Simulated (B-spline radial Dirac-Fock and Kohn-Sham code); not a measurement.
The computed values come from a radial B-spline solver: Dirac-Fock energy differences between relaxed states, corrected for Breit and QED terms. Free atoms and ions in their tabulated ground configurations, energies from the vacuum level.

Question: Order these levels by binding energy, lowest first.
A. Ca⁷⁺ 3p
B. Eu⁵⁺ 4d5/2
C. Er²⁺ 4d5/2
D. Cu⁺ 3s
E. Ag²⁺ 4p3/2
F. No²⁺ 6s

Answer: F (88.08 eV), E (92.32 eV), D (141.9 eV), A (146.4 eV), C (192.1 eV), B (217.0 eV).
